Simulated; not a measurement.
Input:

Input:
```yaml
crystal:
  periodic: [false, false, false]
  atoms:
    - {symbol: C, position_ang: [-0.05316392, -0.04635286, -0.58158914]}
    - {symbol: O, position_ang: [-0.06242287, 0.00239196, 0.58918395]}
    - {symbol: H, position_ang: [0.81836650, 0.25898153, -1.22393672]}
basis:
  gaussian:
    orbitals: def2-TZVPD
hamiltonian:
  xc: {name: SVWN5}
magnetization: {spin_polarized: true, initial_magnetization: 1}
output: {forces: true}
```

Q: Which total energy does the run end on?

A: -113.00200 Eh (SVWN5/def2-TZVPD). The basis has 86 functions.
